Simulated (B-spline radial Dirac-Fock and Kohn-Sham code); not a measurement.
**Dipole and non-dipole photoemission parameters of U 6p1/2**

System: the free uranium atom, configuration [Rn] 5f3 6d1 7s2; threshold 33.53 eV (orbital energy of the model). Level of theory: Dirac-Hartree-Slater photoionisation with a Latter tail; cross sections with all multipoles, angular parameters from the dipole term and its interference with E2; a radial atomic solver.

For linearly polarised light dσ/dΩ = σ/(4π) [1 + β P₂(cos θ) + (δ + γ cos²θ) sin θ cos φ], with θ from the polarisation vector and φ the angle between the beam and the projection of the electron momentum on the plane normal to the polarisation.

```
hν (eV)  σ (kb)      β      γ       δ
   70.3     814  1.797  0.194  -0.008
     80     549  1.705  0.248  -0.009
   97.9     301  1.507  0.309  -0.010
    100     282  1.483  0.314  -0.010
    110     213  1.366  0.330  -0.009
    134     119  1.091  0.331  -0.004
    150    86.2  0.912  0.308   0.001
    157    75.6  0.835  0.295   0.003
    177    54.0  0.630  0.247   0.010
    197    40.4  0.454  0.193   0.018
    199    39.4  0.439  0.187   0.019
    374    10.0  0.026  0.001   0.051
    400    8.97  0.069  0.022   0.051
    551    5.71  0.428  0.219   0.038
    587       ?      ?      ?       ?
    600    5.13  0.544  0.283   0.033
    814    3.60  0.937  0.481   0.015
   1020    2.79  1.175  0.562   0.003
   1190    2.33  1.306  0.577  -0.002
 1253.6    2.19  1.345  0.575  -0.004
 1486.9    1.78  1.456  0.544  -0.008
   1490    1.77  1.457  0.543  -0.008
   1840    1.36  1.561  0.463  -0.011
   2600   0.854  1.668  0.277  -0.012
   2880   0.738  1.687  0.219  -0.012
   3610   0.526  1.716  0.103  -0.011
   3910   0.464  1.722  0.070  -0.011
   7830   0.142  1.704  0.078  -0.011
 9251.7   0.104  1.686  0.179  -0.010
   9990  0.0895  1.675  0.239  -0.009
```

Q: Give the values at 587 eV.

A: σ = 5.27 kb, β = 0.514, γ = 0.266, δ = 0.034.

Values without a named source are computed, but for edge energies of neutral atoms, which are taken from tables.
